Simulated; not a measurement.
Lu IV, 68 electrons, occupied as [Xe] 4f13 5d1 (not the ground configuration). All-electron calculation, scalar-relativistic Kohn-Sham, LDA (Slater exchange, Perdew-Wang correlation), spin-polarised, spherical densities, finite nucleus; open shells are filled with parallel spins first (spin-orbit coupling, left out, can overturn this in heavy ions); Fermi nuclear charge, rms radius 5.37 fm. Program: a radial shooting solver on a logarithmic mesh with Libxc functionals.

X-ray form factor f0, the Fourier transform of the density (f0(0) = 68):

| sin(theta)/lambda (1/angstrom) | f0 (electrons) |
|---|---|
| 0.05 | 67.382 |
| 0.1 | 65.630 |
| 0.15 | 63.008 |
| 0.2 | 59.843 |
| 0.25 | 56.435 |
| 0.3 | 53.012 |
| 0.4 | 46.644 |
| 0.5 | 41.201 |
| 0.6 | 36.617 |
| 0.8 | 29.347 |
| 1 | 24.004 |
| 1.25 | 19.517 |
| 1.5 | 16.731 |
| 2 | 13.215 |

Cost: the calculation behind this took 0.37 s (wall time) on one thread (processor not recorded).
